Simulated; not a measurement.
`[CH3][Sn]([Cl])([Cl])[Cl]` + `CCO` → `CC[O][Sn]([CH3])([Cl])[Cl]` + HCl at 298.15 K and 1 bar (ligand exchange at the Sn–Cl bond).

Computed with an electronic-structure code on PBE0-D4/def2-TZVP structures; ΔE is electronic, products minus reactants. CCSD(T)/CBS adds triple-zeta CCSD(T) − MP2 to the extrapolated MP2 energy (def2 sets, frozen cores). This one scheme is used for every species. def2 core potentials past Kr. For Sn outer-core shells are correlated without core-valence functions, which leaves a few kJ/mol of doubt a bond. One conformer a species, not always the lowest.

| species | CCSD(T)/CBS energy (Eh) | H − E (kJ/mol) | S (J/(mol·K)) |
| --- | --- | --- | --- |
| `[CH3][Sn]([Cl])([Cl])[Cl]` | -1633.37264 | 129.5 | 393.0 |
| `CCO` | -154.88256 | 224.1 | 269.4 |
| `CC[O][Sn]([CH3])([Cl])[Cl]` | -1327.85357 | 318.7 | 469.9 |
| HCl | -460.38127 | 26.6 | 186.8 |

H − E and S are ideal-gas, rigid-rotor, harmonic terms from PBE0-D4/def2-TZVP, for one conformer and one mirror image of each species. 1 Eh = 2625.50 kJ/mol, R = 8.31446 J/(mol·K).

Question: By hand: ΔE, ΔH, ΔS and ΔG.

Answer: ΔE = (-1327.85357) + (-460.38127) − (-1633.37264) − (-154.88256) = 0.02036 Eh = 53.5 kJ/mol. Δ(H − E) = 318.7 + 26.6 − 129.5 − 224.1 = -8.3, so ΔH = 45.2 kJ/mol. ΔS = 469.9 + 186.8 − 393.0 − 269.4 = -5.7 J/(mol·K). ΔG = 45.2 − 298.15 × (-5.7)/1000 = 46.9 kJ/mol.

Question: By hand: the equilibrium constant, and the temperature at which ΔG would vanish if ΔH and ΔS stayed fixed.

Answer: log₁₀ K = −ΔG/(RT ln 10) = -8.2. ΔH and −TΔS have one sign here, so there is no such temperature.

The number of gas molecules stays the same, so ΔS is small and ΔH decides. A doubt of 5 kJ/mol in ΔE shifts log₁₀ K by 0.9 here. Other conformers and mirror images would add mixing entropy, several J/(mol·K) or more a flexible species. Modes under 60 cm⁻¹, often nearly free rotors, make the harmonic entropy too high. These are equilibria of isolated gas molecules and say nothing of rates. Largest T1 diagnostic: 0.012 (customary marks: 0.02 for closed shells, 0.045 for open ones).

ΔS is within the doubt of such terms, so its sign, and with it that verdict, could turn.

Wall times of runs on species here (2 to 15 atoms): PBE0-D4/def2-TZVP relaxation (4 runs), 0.65 to 50 s each on 2 to 4 threads, plus one NVIDIA H100 GPU for one of the runs; PBE0-D4/def2-TZVP vibrational analysis (4 runs), 1.5 s to 2.9 min each on 2 to 4 threads, plus one NVIDIA H100 GPU for one of the runs. The processor was Intel Xeon Platinum 8488C (where recorded). Some hosts and some GPUs were shared with other jobs. The program was a development build.
